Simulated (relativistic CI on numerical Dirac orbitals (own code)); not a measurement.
**Level scheme of Fr XLIX**

Calculated at this level of theory: Dirac-Coulomb-Breit CI, KLI orbitals optimised for each configuration, QED by a radiative potential, unscaled Slater integrals (own radial code, finite nucleus).

Configurations in the expansion (outside the closed core [Ar] 3d10): 4s²4p⁶4d³, 4s²4p⁶4d²4f, 4s²4p⁵4d⁴, 4s²4p⁵4d³4f, 4s4p⁶4d⁴, 4s4p⁶4d³4f, 4s²4p⁶4d²5s, 4s²4p⁶4d4f5s, 4s²4p⁶4d²5p, 4s²4p⁶4d²5d, 4s²4p⁵4d³5s, 4p⁶4d⁴4f, 4s²4p⁶4d²5f, 4s²4p⁵4d³5p, 4s4p⁶4d²4f5s, 4s²4p⁶4d²5g, 4s²4p⁶4d5s5p, 4s4p⁶4d³5s, 4s²4p⁶4d²6s, 4s²4p⁶4d²6p, 4s²4p⁶4d²6f, 4s²4p⁶4d²7p, 4s²4p⁶4d4f², 4s²4p⁶4f³, 4s²4p⁵4d4f³, 4s4p⁶4d4f³, 4s²4p⁶4f²5s, 4s²4p⁶4d5s², 4s²4p⁶4f5s², 4s²4p⁵4d4f5s², 4s4p⁶4d4f5s², 4s²4p⁶4d5p², 4s²4p⁶4f5p², 4s²4p⁵4d4f5p², 4s4p⁶4d4f5p², 4s²4p⁶5s5p². Double excitations out of closed p, d and f shells are left out; levels of such configurations are missing from the list, as are those of other unlisted configurations, and high levels can miss mixing partners. These lack a partner that the ground configuration has and come out too high: 4s²4p⁶4d²5p, 4s²4p⁶4d²5d, 4s²4p⁵4d³5s, 4s²4p⁶4d²5f, 4s²4p⁵4d³5p.

The lowest level is 4s²4p⁶4d³ ⁴F3/2, with 42 % of that term; Hund's rules for 4s²4p⁶4d³ give ⁴F with J = 3/2, in agreement.

```
No.  Configuration  Term     J   E (eV)   %  Lifetime (s)          jj configuration (%)
  1      4s²4p⁶4d³    ⁴F   3/2    0.000  42                                4d3/2^3 (98)
  2      4s²4p⁶4d³    ⁴F   5/2   39.223  80      1.38e-06            4d3/2^2 4d5/2 (99)
  3      4s²4p⁶4d³    ⁴P   3/2   42.134  38      1.76e-06            4d3/2^2 4d5/2 (98)
  4      4s²4p⁶4d³    ²H   9/2   44.600  47                          4d3/2^2 4d5/2 (99)
  5      4s²4p⁶4d³    ²G   7/2   44.642  50      7.10e-04            4d3/2^2 4d5/2 (97)
  6      4s²4p⁶4d³    ⁴P   1/2   44.990  57      4.67e-06            4d3/2^2 4d5/2 (99)
  7      4s²4p⁶4d³    ²D   5/2   56.931  46      1.47e-05            4d3/2^2 4d5/2 (97)
  8      4s²4p⁶4d³    ⁴F   7/2   83.138  68      7.77e-07            4d3/2 4d5/2^2 (98)
  9      4s²4p⁶4d³    ⁴F   9/2   85.738  49      1.32e-06            4d3/2 4d5/2^2 (98)
 10      4s²4p⁶4d³    ⁴P   3/2   88.041  40      6.82e-07            4d3/2 4d5/2^2 (99)
 11      4s²4p⁶4d³    ²P   1/2   89.627  57      1.02e-06            4d3/2 4d5/2^2 (99)
 12      4s²4p⁶4d³    ⁴P   5/2   89.858  43      1.25e-06            4d3/2 4d5/2^2 (97)
 13      4s²4p⁶4d³    ²H  11/2   90.606  99      3.36e-06            4d3/2 4d5/2^2 (99)
 14      4s²4p⁶4d³    ²D   5/2   94.766  43      2.10e-06            4d3/2 4d5/2^2 (98)
 15      4s²4p⁶4d³    ²F   7/2   94.960  76      2.63e-06            4d3/2 4d5/2^2 (98)
 16      4s²4p⁶4d³    ²D   3/2  105.728  81      1.34e-06            4d3/2 4d5/2^2 (97)
 17      4s²4p⁶4d³    ²G   9/2  129.631  48      6.68e-07                  4d5/2^3 (98)
 18      4s²4p⁶4d³    ²P   3/2  136.398  43      6.34e-07                  4d5/2^3 (97)
 19      4s²4p⁶4d³    ²D   5/2  142.037  59      5.34e-07                  4d5/2^3 (97)
 20      4s²4p⁵4d⁴   ⁴P°   3/2  211.953  21      9.74e-11          4p3/2^3 4d3/2^4 (96)
 21      4s²4p⁵4d⁴   ⁶D°   5/2  246.887  27      9.04e-11    4p3/2^3 4d3/2^3 4d5/2 (95)
 22      4s²4p⁵4d⁴   ⁴P°   1/2  251.761  28      4.50e-11    4p3/2^3 4d3/2^3 4d5/2 (97)
 23      4s²4p⁵4d⁴   ⁴D°   7/2  252.288  23      9.21e-11    4p3/2^3 4d3/2^3 4d5/2 (93)
 24      4s²4p⁵4d⁴   ⁴F°   9/2  252.823  29      1.14e-10    4p3/2^3 4d3/2^3 4d5/2 (95)
 25      4s²4p⁵4d⁴   ²D°   3/2  252.885  26      1.02e-10    4p3/2^3 4d3/2^3 4d5/2 (97)
 26      4s²4p⁵4d⁴   ⁴G°  11/2  256.071  32      1.80e-10    4p3/2^3 4d3/2^3 4d5/2 (97)
 27      4s²4p⁵4d⁴   ²G°   7/2  256.765  22      7.63e-11    4p3/2^3 4d3/2^3 4d5/2 (94)
 28      4s²4p⁵4d⁴   ⁴F°   5/2  259.554  24      5.25e-11    4p3/2^3 4d3/2^3 4d5/2 (95)
 29      4s²4p⁵4d⁴   ⁴D°   3/2  261.361  22      8.08e-11    4p3/2^3 4d3/2^3 4d5/2 (91)
 30      4s²4p⁵4d⁴   ⁴D°   5/2  263.501  24      3.54e-11    4p3/2^3 4d3/2^3 4d5/2 (92)
 31      4s²4p⁵4d⁴   ²G°   9/2  265.610  30      2.21e-10    4p3/2^3 4d3/2^3 4d5/2 (95)
 32      4s²4p⁵4d⁴   ⁴F°   7/2  266.995  25      1.42e-10    4p3/2^3 4d3/2^3 4d5/2 (94)
 33      4s²4p⁵4d⁴   ²F°   5/2  268.317  26      3.89e-12    4p3/2^3 4d3/2^3 4d5/2 (70)
 34      4s²4p⁵4d⁴   ²D°   3/2  273.772  27      2.75e-12    4p3/2^3 4d3/2^3 4d5/2 (63)
 35      4s²4p⁵4d⁴   ⁴D°   1/2  273.844  28      1.76e-12    4p3/2^3 4d3/2^3 4d5/2 (72)
 36    4s²4p⁶4d²4f   ⁴H°   7/2  287.891  32      1.32e-10            4d3/2^2 4f5/2 (65)
 37      4s²4p⁵4d⁴   ⁶D°   7/2  288.279  22      9.92e-11  4p3/2^3 4d3/2^2 4d5/2^2 (62)
 38    4s²4p⁶4d²4f   ⁴I°   9/2  288.830  29      3.06e-10            4d3/2^2 4f5/2 (52)
 39    4s²4p⁶4d²4f   ⁴I°   9/2  289.190  26      2.01e-10  4p3/2^3 4d3/2^2 4d5/2^2 (53)
 40      4s²4p⁵4d⁴   ⁶D°   3/2  290.792  23      4.23e-11  4p3/2^3 4d3/2^2 4d5/2^2 (89)
 41      4s²4p⁵4d⁴   ⁴P°   1/2  292.010  31      9.47e-11  4p3/2^3 4d3/2^2 4d5/2^2 (98)
 42      4s²4p⁵4d⁴   ⁴G°  11/2  292.864  30      1.68e-10  4p3/2^3 4d3/2^2 4d5/2^2 (96)
 43      4s²4p⁵4d⁴   ⁴D°   7/2  293.872  30      4.81e-11  4p3/2^3 4d3/2^2 4d5/2^2 (82)
 44      4s²4p⁵4d⁴   ⁴F°   5/2  293.996  20      5.64e-11  4p3/2^3 4d3/2^2 4d5/2^2 (82)
 45      4s²4p⁵4d⁴   ⁴D°   5/2  294.848  32      6.08e-11  4p3/2^3 4d3/2^2 4d5/2^2 (86)
 46      4s²4p⁵4d⁴   ⁴H°  13/2  296.025  45      1.06e-10  4p3/2^3 4d3/2^2 4d5/2^2 (98)
 47      4s²4p⁵4d⁴   ⁴H°   9/2  296.508  23      4.72e-11  4p3/2^3 4d3/2^2 4d5/2^2 (81)
 48      4s²4p⁵4d⁴   ⁴P°   3/2  297.272  27      6.42e-11  4p3/2^3 4d3/2^2 4d5/2^2 (89)
 49      4s²4p⁵4d⁴   ⁴F°   7/2  297.325  27      7.54e-11  4p3/2^3 4d3/2^2 4d5/2^2 (94)
 50      4s²4p⁵4d⁴   ⁴G°  11/2  297.349  30      2.21e-10  4p3/2^3 4d3/2^2 4d5/2^2 (94)
 51      4s²4p⁵4d⁴   ²K°  15/2  298.610  51      2.70e-03  4p3/2^3 4d3/2^2 4d5/2^2 (99)
 52      4s²4p⁵4d⁴   ²D°   5/2  298.742  20      9.65e-11  4p3/2^3 4d3/2^2 4d5/2^2 (95)
 53      4s²4p⁵4d⁴   ²G°   9/2  298.912  29      6.43e-11  4p3/2^3 4d3/2^2 4d5/2^2 (91)
 54      4s²4p⁵4d⁴   ²H°  11/2  299.068  39      4.85e-11  4p3/2^3 4d3/2^2 4d5/2^2 (72)
 55      4s²4p⁵4d⁴   ⁴D°   7/2  299.577  18      6.09e-11  4p3/2^3 4d3/2^2 4d5/2^2 (85)
 56    4s²4p⁶4d²4f   ²P°   1/2  300.473  31      9.65e-13            4d3/2^2 4f5/2 (70)
 57      4s²4p⁵4d⁴   ²G°   9/2  301.264  27      1.07e-10  4p3/2^3 4d3/2^2 4d5/2^2 (89)
 58      4s²4p⁵4d⁴   ²F°   5/2  302.431  38      7.87e-11  4p3/2^3 4d3/2^2 4d5/2^2 (94)
 59      4s²4p⁵4d⁴   ⁴D°   7/2  303.451  31      4.48e-11  4p3/2^3 4d3/2^2 4d5/2^2 (82)
 60      4s²4p⁵4d⁴   ²I°  13/2  304.054  54      2.03e-10  4p3/2^3 4d3/2^2 4d5/2^2 (98)
 61      4s²4p⁵4d⁴   ⁴F°   3/2  304.054  27      2.39e-11  4p3/2^3 4d3/2^2 4d5/2^2 (81)
 62    4s²4p⁶4d²4f   ²F°   5/2  304.127  31      5.49e-11            4d3/2^2 4f5/2 (85)
 63      4s²4p⁵4d⁴   ⁴G°  11/2  307.766  38      4.80e-10  4p3/2^3 4d3/2^2 4d5/2^2 (93)
 64      4s²4p⁵4d⁴   ²D°   3/2  307.923  37      1.30e-10  4p3/2^3 4d3/2^2 4d5/2^2 (80)
 65      4s²4p⁵4d⁴   ²F°   5/2  308.820  20      3.37e-11  4p3/2^3 4d3/2^2 4d5/2^2 (72)
 66      4s²4p⁵4d⁴   ⁴G°   9/2  309.455  20      1.25e-10  4p3/2^3 4d3/2^2 4d5/2^2 (78)
 67      4s²4p⁵4d⁴   ⁴D°   1/2  311.676  58      4.30e-11  4p3/2^3 4d3/2^2 4d5/2^2 (92)
 68      4s²4p⁵4d⁴   ⁴G°   7/2  311.733  23      3.51e-12  4p3/2^3 4d3/2^2 4d5/2^2 (41)
 69      4s²4p⁵4d⁴   ⁴D°   3/2  312.082  27      7.56e-12  4p3/2^3 4d3/2^2 4d5/2^2 (80)
 70      4s²4p⁵4d⁴   ²D°   5/2  312.899  19      6.59e-12  4p3/2^3 4d3/2^2 4d5/2^2 (80)
```

Energies count from the lowest computed level; ° marks odd parity; lifetimes are radiative, by E1, M1, E2, M2, E3 decay to levels of this space only; some are left blank where a channel outside the calculation adds to the decay or the decay crosses a small, uncertain gap. Filled j subshells are mostly left out of the jj labels.

The mean weight of the leading LS term, summed over parents, in these 70 levels is 36 %, and that of the leading jj configuration (from the same eigenvectors) 88 %, so jj coupling describes them better and the LS labels are nominal.

At this charge energies of transitions that change n are usually good to better than 1 %, and those within a shell (Δn = 0) to a few per cent.

LS names give the leading component of a level, which can be under half, so a name can repeat, a term be missing and a line seem to break the LS rules.

Cost: the calculation behind this took 14 s of wall time on one thread of Arm Neoverse V1. The host was shared, so the time is rough.
